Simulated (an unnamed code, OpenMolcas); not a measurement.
**Computed against measured: atomisation enthalpy at 298 K**

10 molecules; the atomisation enthalpy at 298 K in kJ/mol, computed less measured. Shapes, held fixed at every level: PBE0-D4/def2-TZVP. Flexible molecules stand in one conformer, not always the lowest. Thermal terms are harmonic and unscaled (B3LYP/6-31G*, PBE0-D4/def2-TZVP); the spin-orbit lowering of the free atoms is taken from their spectra. Programs: unnamed code, OpenMolcas 26.06. A level may come from different programs for different species; with the same settings they agree closely. Measured values: Active Thermochemical Tables, CRC Handbook of Chemistry and Physics, NIST-JANAF tables.

Levels: A = BLYP/6-31G* (spherical functions); B = r2SCAN/6-31G* (spherical functions); C = wB97M-V/6-31G* (spherical functions).

| molecule | from tabulated heats | A | B | C |
| --- | --- | --- | --- | --- |
| H2O (water) | 927 | -58 | -68 | -50 |
| H2S (hydrogen sulfide) | 733 | -35 | -32 | -14 |
| CBr2Cl2 (dibromodichloromethane) | 1180 | -89 | -15 | -40 |
| C2H3BrO (acetyl bromide) | 2639 | +4 | +19 | +16 |
| C3H7Cl (1-chloropropane) | 3930 | -54 | +2 | +53 |
| C3H7F (1-fluoropropane) | 4042 | -19 | +6 | +62 |
| C3H8O (methoxyethane) | 4360 | -23 | -2 | +60 |
| C3H8S (ethyl methyl sulfide) | 4231 | -66 | -8 | +51 |
| C4H8 (cyclobutane) | 4584 | -50 | +6 | +73 |
| C4H8 (1-butene) | 4612 | -44 | -10 | +51 |

Question: Which level does best on this set, which worst, and which err to one side?

Answer: 
| level | kind | mean error | mean absolute error | worst case |
| --- | --- | --- | --- | --- |
| BLYP/6-31G* (spherical functions) | GGA | -43.4 | 44.2 | CBr2Cl2 |
| r2SCAN/6-31G* (spherical functions) | meta-GGA | -10.2 | 16.8 | H2O |
| wB97M-V/6-31G* (spherical functions) | range-separated hybrid | +26.2 | 47.0 | C4H8 (cyclobutane) |

On this set r2SCAN/6-31G* (spherical functions) has the smallest mean absolute error and wB97M-V/6-31G* (spherical functions) the largest. BLYP/6-31G* (spherical functions) is too low in 9 of 10; r2SCAN/6-31G* (spherical functions) is too low in 6 of 10. The heats of C2H3BrO (acetyl bromide), C3H7Cl (1-chloropropane), C3H7F (1-fluoropropane) come from older tables and can be uncertain by 10 kJ/mol or more. Heats of the atoms come from ATcT where it has them. The largest two are near a tie. A functional in a double-zeta set wins here by errors that cancel. Relativity is left out for Br. The set is small.

Run times: PBE0-D4/def2-TZVP vibrational analysis in the unnamed code (8 runs, 3 to 12 atoms), 0.8 s to 5.2 min each on 2 to 4 threads. Each time covers all that its run computed. Some hosts were shared, so the times are rough. The unnamed code was a development build.
